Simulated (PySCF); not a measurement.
Species: B(CNMe)Cl3, C2H3BCl3N.
Cartesian coordinates in Å at the PBE0-D3(BJ)/def2-SVP level; atoms count from 1:
```xyz
10
C2H3BCl3N angstrom
B     -0.066   -0.012   -2.076
C      0.007   -0.003   -0.465
N      0.054   -0.001    0.689
C      0.094   -0.003    2.095
H     -0.931   -0.039    2.489
H      0.592    0.910    2.449
H      0.651   -0.884    2.444
Cl     1.678   -0.011   -2.632
Cl    -0.981    1.517   -2.505
Cl    -0.972   -1.551   -2.486
```

Method used: TDDFT wB97X-D/def2-SVPD, vertical, gas phase, core orbitals frozen in the response in PySCF 2.14.0, density-fitted response routines.

Ground-to-excited transition dipoles (e·a0, same axes as the geometry; the sign carries no meaning), for the states with f of 0.002 or more among the lowest 8:

| state | E (eV) | μx | μy | μz |
| --- | --- | --- | --- | --- |
| S1 | 5.791 | -0.004 | 0.182 | -0.001 |
| S2 | 5.795 | -0.180 | -0.004 | 0.010 |
| S6 | 6.328 | -0.025 | 0.003 | -0.648 |
| S7 | 6.383 | 0.331 | 0.002 | 0.005 |
| S8 | 6.393 | 0.001 | -0.336 | -0.012 |

Q: Work out the oscillator strengths.

A: f = (2/3) ΔE |μ|² with ΔE in hartree (27.2114 eV).

```json
{"state": "S1", "|μ|² (au)": "0.033", "|μ| (D)": "0.46", "f": "0.005"}
{"state": "S2", "|μ|² (au)": "0.032", "|μ| (D)": "0.46", "f": "0.005"}
{"state": "S6", "|μ|² (au)": "0.421", "|μ| (D)": "1.65", "f": "0.065"}
{"state": "S7", "|μ|² (au)": "0.110", "|μ| (D)": "0.84", "f": "0.017"}
{"state": "S8", "|μ|² (au)": "0.113", "|μ| (D)": "0.85", "f": "0.018"}
```

Q: Which bond between heavy atoms lies closest to the direction of the S6 transition dipole?

A: C2–N3, N3–C4 and B1–C2, at 0° from it; next B1–Cl8 and B1–Cl9 at 75°.

Q: How is the summed strength of these states shared among x, y and z?

A: (2/3) Σ ΔE μα² gives 0.022 for x, 0.022 for y and 0.065 for z, 0.109 in all.

S1/S2 and S7/S8 coincide within about 0.01 eV; within a degenerate level the directions of the single components are arbitrary.

Time: 70 s wall (grids of density and orbitals included); peak memory 0.89 GiB. Hardware: one thread, AMD EPYC (x86_64), on a shared host.
